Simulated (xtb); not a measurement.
Someone meant to run GFN2-xTB (xtb) on AlCl₃ (SMILES [Cl][Al]([Cl])[Cl]), singlet, geometry from GFN2-xTB (such geometries of metal compounds can be far from the true shape), atoms displaced at random by about 0.06 Å a coordinate.

Here is a job for xtb.
```
$ xtb mol.xyz --gfn 2 --chrg 0 --uhf 0 --ohess --alpb eter --json

# file mol.xyz
4

Al    -0.03467729     0.03831765    -0.02766585
Cl     0.01527980     2.06836185    -0.02002166
Cl     1.76049597    -1.05056318     0.03700545
Cl    -1.83473484    -0.99268272     0.00448664
```

The log (banner, timings and long lists left out):

```
   ID    Z sym.   atoms
    1   13 Al     1
    2   17 Cl     2-4

           -------------------------------------------------
          |                Calculation Setup                |
           -------------------------------------------------

########################################################################
[ERROR] Program stopped due to fatal error
-2- Could not setup defaults
-1- solv_model_loadInternalParam: solvent: 'eter' is not parametrized
########################################################################
```

Question: Find the mistake and give the fix.

Answer: The solvent name is misspelt. The program stops before any SCF cycle: `-1- solv_model_loadInternalParam: solvent: 'eter' is not parametrized`. Mend: a solvent from the ALPB list, or none as in the mended run.
```diff
-$ xtb mol.xyz --gfn 2 --chrg 0 --uhf 0 --ohess --alpb eter --json
+$ xtb mol.xyz --gfn 2 --chrg 0 --uhf 0 --ohess --json
```
The mended run converges to -14.92592 Eh.
